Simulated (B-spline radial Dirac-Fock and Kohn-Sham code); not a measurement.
**Scattering functions of Pu⁸³⁺**

System: Pu⁸³⁺, configuration [Ne] 3s1.

The run's input, task.json:

```json
{"items": [{
  "Z": 94,
  "q": 83,
  "cfg": [[1, 0, 2], [2, 0, 2], [2, 1, 6], [3, 0, 1]],
  "A": 244,
  "rrms": 5.8948,
  "do": ["scatter"],
  "s": [0.0, 0.05, 0.1, 0.15, 0.2, 0.25, 0.3, 0.35, 0.4, 0.45, 0.5, 0.6, 0.7, 0.8, 0.9, 1.0, 1.1, 1.2, 1.4, 1.6, 1.8, 2.0, 2.5, 3.0, 3.5, 4.0, 5.0, 6.0],
  "pz": [0, 0.1, 0.14, 0.19, 0.27, 0.38, 0.53, 0.74, 1.0, 1.4, 2.0, 2.8, 3.9, 5.5, 7.7, 11.0, 15.0, 21.0, 29.0, 41.0, 57.0],
  "hv_scatter": [1000, 2000, 5000, 10000, 17479.3, 20000, 200000, 1000000]
}]}
```

Run with: `python xray_run.py task.json out`

The computed values come from an atomic code on a B-spline grid: relativistic Hartree-Fock (Dirac-Fock) wave functions, averaged over the configuration. f₀ is the Fourier transform of the spherical electron density, S the Waller-Hartree incoherent function, and s = sin θ/λ. The electron scattering factor follows from the Mott-Bethe formula f_e = 0.023934 Å⁻¹·(Z − f₀)/s².

| s (Å⁻¹) | f₀ | S | f_e (Å) |
| --- | --- | --- | --- |
| 0 | 11.000 | 0.000 | – |
| 0.05 | 10.999 | 0.001 | 794.617 |
| 0.1 | 10.997 | 0.005 | 198.660 |
| 0.15 | 10.992 | 0.012 | 88.298 |
| 0.2 | 10.986 | 0.021 | 49.671 |
| 0.25 | 10.979 | 0.032 | 31.793 |
| 0.3 | 10.969 | 0.046 | 22.081 |
| 0.35 | 10.958 | 0.063 | 16.225 |
| 0.4 | 10.946 | 0.081 | 12.424 |
| 0.45 | 10.931 | 0.103 | 9.818 |
| 0.5 | 10.915 | 0.126 | 7.954 |
| 0.6 | 10.879 | 0.180 | 5.526 |
| 0.7 | 10.836 | 0.243 | 4.062 |
| 0.8 | 10.787 | 0.313 | 3.112 |
| 0.9 | 10.731 | 0.391 | 2.460 |
| 1 | 10.671 | 0.475 | 1.994 |
| 1.1 | 10.604 | 0.565 | 1.650 |
| 1.2 | 10.533 | 0.661 | 1.387 |
| 1.4 | 10.376 | 0.865 | 1.021 |
| 1.6 | 10.201 | 1.082 | 0.783 |
| 1.8 | 10.011 | 1.307 | 0.620 |
| 2 | 9.808 | 1.536 | 0.504 |
| 2.5 | 9.261 | 2.110 | 0.325 |
| 3 | 8.682 | 2.669 | 0.227 |
| 3.5 | 8.097 | 3.210 | 0.168 |
| 4 | 7.524 | 3.738 | 0.129 |
| 5 | 6.447 | 4.754 | 0.084 |
| 6 | 5.481 | 5.684 | 0.059 |

f₀ starts at the number of electrons, 11, and has fallen to half at s ≈ 5.98 Å⁻¹. The sum of ⟨r²⟩ over the electrons is 0.04630 bohr². For an ion f_e diverges as s goes to zero, because of the net charge.
